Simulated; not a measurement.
Reactions of C2H7NSSi (`[SiH3]N1CSC1`).

Program: an electronic-structure code. Geometries: PBE0-D4/def2-TZVP. ΔE: electronic, gas phase. CBS: MP2 limit from def2 TZ/QZ plus the TZ coupled-cluster correction, frozen cores. This one scheme is used for every species, atoms too. DFT in def2-TZVPP. No spin–orbit coupling; open shells (•) take unrestricted orbitals. Spin–orbit coupling would lower the free atoms: a little for C, S, Si. Elements past krypton have def2 core potentials. Bonds to Hf are less sure, by a few kJ/mol each and by 10 to 20 or more in all where they break to atoms, as the def2 sets lack core-valence functions. One conformer a species, not always the lowest.

```tsv
reaction	r2SCAN-D4 (kJ/mol)
`[SiH3]N1CSC1` → `C/N=C\[SiH2]S`	-75
`[SiH3]N1CSC1` → `[SiH3]C1NCS1`	55
`[SiH3]N1CSC1` → `C[SiH2]NC=S`	-187
`[SiH3]N1CSC1` + H₂ → SiH₄ + `C1NCS1`	24
`[SiH3]N1CSC1` → `C=CS[SiH2]N`	-178
`[SiH3]N1CSC1` + `[OH][Hf]([Cl])([Cl])[Cl]` → `[SiH3][O][Hf]([Cl])([Cl])[Cl]` + `C1NCS1`	-65
`[SiH3]N1CSC1` → 2 C• + 7 H• + N• + S• + Si•	4195
```

Give the CCSD(T)/CBS values in the same order. (Estimate.)

The calculation gave: -66, 54, -170, 24, -173, -67, 4197 kJ/mol.

Largest T1 diagnostic: 0.016, for `C[SiH2]NC=S`.

Wall-clock times of runs on species here: CCSD(T)/def2-TZVPP single point (10 runs), 0.1 s to 3.5 min each. They ran on 2 to 4 threads of various AMD EPYC, Arm Neoverse and Intel Xeon processors (where recorded), plus one NVIDIA H100 GPU for one of the runs. Some shared hosts and GPUs; development build.
